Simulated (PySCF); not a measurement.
iodine monochloride (ClI), singlet, at a GFN2-xTB geometry (core potentials on I).

Here is a job for PySCF.
```python
from pyscf import gto, scf, dft, tdscf

mol = gto.M(
    atom='''
Cl   -0.00000000   -0.00000000   -1.74625423
I     0.00000000    0.00000000    0.56011928
''',
    basis='def2-svp',
    ecp={'I': 'def2-svp'},
    verbose=4,
)

mf = dft.RKS(mol)
mf.xc = 'bhandhlyp'
mf.kernel()
td = mf.TDA()
td.nstates = 5
td.kernel()
td.analyze(verbose=3)
```

Problem. Predict the excitation energies found from BHANDHLYP/def2-SVP, TDA in PySCF.

Solution. 2.99, 2.99, 5.55, 5.55, 9.41 eV

Problem. What dipole moment does BHANDHLYP/def2-SVP, TDA give?

Solution. 1.36 D

Problem. What Mulliken (on the basis functions themselves) charges in atom order does BHANDHLYP/def2-SVP, TDA give?

Solution. Cl1 -0.20, I2 0.20

Problem. What is the computed total energy (BHANDHLYP/def2-SVP, TDA)?

Solution. -757.6908 Eh

Problem. What is the computed HOMO energy (BHANDHLYP/def2-SVP, TDA)?

Solution. -8.73 eV

Problem. What is the computed HOMO-LUMO gap (BHANDHLYP/def2-SVP, TDA)?

Solution. 6.45 eV
